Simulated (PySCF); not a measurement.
This PySCF input asks for the NMR shieldings of `N[SiH2]NBC1CC1`, C₃H₁₁BN₂Si; the geometry comes from GFN2-xTB.

```python
import basis_set_exchange as bse
import numpy as np
from pyscf import gto, dft
from pyscf.prop import nmr

atoms = """
N    -2.895755    1.419687   -0.364242
Si   -2.446233   -0.246801   -0.295046
N    -0.710065   -0.178531   -0.332186
B     0.224035   -1.214477   -0.285816
C     1.756987   -0.922753   -0.397474
C     2.362956    0.308255    0.243804
C     2.280559    0.222679   -1.237770
H    -3.865512    1.630016   -0.531305
H    -2.537670    2.049305    0.337269
H    -2.855433   -0.980934    0.910977
H    -3.006178   -0.848242   -1.506415
H    -0.340765    0.752418   -0.467472
H    -0.174416   -2.310345   -0.153879
H     2.412548   -1.787897   -0.384562
H     1.700506    0.987868    0.760877
H     3.331037    0.213074    0.713656
H     1.563264    0.844789   -1.753651
H     3.191374    0.068206   -1.797941
"""
names = dict.fromkeys(["N", "Si", "B", "C", "H"], "pcSseg-1")
basis = {el: gto.basis.parse(bse.get_basis(n, elements=[el], fmt="nwchem")) for el, n in names.items()}
mol = gto.M(atom=atoms, basis=basis, charge=0, verbose=0)
mf = dft.RKS(mol, xc="PBE0")
mf.grids.level = 2
mf.grids.alignment = dft.numint.BLKSIZE   # the property module wants whole blocks of grid points
mf.conv_tol = 1e-9
mf.kernel()

calc = nmr.RKS(mf)   # GIAO
C = mf.mo_coeff
Co = C[:, mf.mo_occ > 0]
resp = mf.gen_response(singlet=True, hermi=2)
def vind(x):   # induced exchange potential for any number of trial vectors
    d = np.einsum("pi,xij,qj->xpq", C, 2 * x.reshape(-1, C.shape[1], Co.shape[1]), Co, optimize=True)
    return np.einsum("xpq,pi,qj->xij", resp(d - d.transpose(0, 2, 1)), C, Co, optimize=True).ravel()
mo1, _ = nmr.rhf.solve_mo1(calc, with_cphf=vind)
sigma = calc.kernel(mo1)
for i, s in enumerate(sigma):   # ppm
    print("%2d %-2s %9.2f" % (i, mol.atom_pure_symbol(i), np.trace(s) / 3))
```

Task: What are the results?

Result: 
```
 0 N     254.79
 1 Si    380.32
 2 N     158.88
 3 B      54.33
 4 C     183.57
 5 C     177.33
 6 C     178.07
 7 H      31.57
 8 H      31.55
 9 H      26.24
10 H      26.64
11 H      28.82
12 H      26.06
13 H      31.27
14 H      31.49
15 H      30.96
16 H      31.35
17 H      30.96
```

These numbers come from an equivalent density-fitted implementation of the same equations, which agrees with the script to about 0.01 ppm for H and up to a few tenths of a ppm for heavy atoms, so last digits may differ.

Size and cost of the density-fitted run: 181 basis functions, 29 s wall time on 1 thread of an Arm Neoverse V1, shared host; peak memory 0.82 GiB.
